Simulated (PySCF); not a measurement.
Isomers of C5H4F2. Method: TDDFT PBE0/def2-SVPD, vertical, gas phase, core orbitals frozen in the response (PySCF 2.14.0, density-fitted response routines). Geometries: GFN2-xTB; one conformer of each isolated species. Triplets are in the Tamm–Dancoff approximation.

A. `C#CC(=C)C(F)F`
B. `C(/F)=C(/C#C)CF`
C. `F/C=C(\F)C1=CC1`
D. `C#C[C@@]1(F)C[C@H]1F`

Lowest singlet levels (six at most, fewer where fewer were computed) with oscillator strengths:

1. 5.77 eV (f 0.000); 6.62 eV (f 0.015); 7.08 eV (f 0.002); 7.44 eV (f 0.015); 7.63 eV (f 0.054); 7.79 eV (f 0.004); T1 5.14 eV
2. 5.36 eV (f 0.001); 5.64 eV (f 0.232); 6.35 eV (f 0.001); 7.16 eV (f 0.013); 7.26 eV (f 0.004); 7.65 eV (f 0.254); T1 3.40 eV
3. 5.70 eV (f 0.000); 5.79 eV (f 0.259); 6.05 eV (f 0.000); 6.88 eV (f 0.005); 7.24 eV (f 0.129); 7.27 eV (f 0.000); T1 3.49 eV
4. 5.24 eV (f 0.397); 6.02 eV (f 0.004); 6.09 eV (f 0.000); 6.62 eV (f 0.088); 6.76 eV (f 0.005); 7.05 eV (f 0.013); T1 2.86 eV

Question: Match each spectrum to its molecule.

Answer: 1 = D, 2 = A, 3 = B, 4 = C.
- A: S1 at 5.36 eV, HOMO-1→LUMO (97%); Löwdin shares by element: HOMO carbon 91% or more; LUMO carbon 80% or more (atoms not listed hold the other 20%); HOMO -7.68 and LUMO -1.51 eV.
- B: S1 at 5.70 eV, HOMO-1→LUMO (93%); Löwdin shares by element: HOMO carbon 81% or more (atoms not listed hold the other 19%); LUMO carbon 79% or more (atoms not listed hold the other 21%); HOMO -7.28 and LUMO -1.01 eV; point group Cs, 3 of its 6 listed states under f = 0.0005.
- C: S1 at 5.24 eV, HOMO→LUMO (94%); Löwdin shares by element: HOMO carbon 70% or more (atoms not listed hold the other 30%); LUMO carbon 80% or more (atoms not listed hold the other 20%); HOMO -6.89 and LUMO -1.38 eV; point group Cs, 1 of its 6 listed states under f = 0.0005.
- D: S1 at 5.77 eV, HOMO→LUMO (95%); Löwdin shares by element: HOMO carbon 75% or more (atoms not listed hold the other 25%); LUMO carbon 62% or more, fluorine 10% or more (atoms not listed hold the other 28%); HOMO -7.79 and LUMO -0.17 eV.
A and C have S1 within 0.13 eV of each other; their strongest listed levels stand at 7.65 eV (f 0.254) and 5.24 eV (f 0.397).
B and D have S1 within 0.07 eV of each other; their strongest listed levels stand at 5.79 eV (f 0.259) and 7.63 eV (f 0.054).

Cost: 4 timed runs behind this (TDDFT PBE0/def2-SVPD; inputs of 11 atoms) needed 39 to 47 s of wall time each, on one thread of Arm Neoverse N1. The hosts were shared with other jobs, which can slow a run.
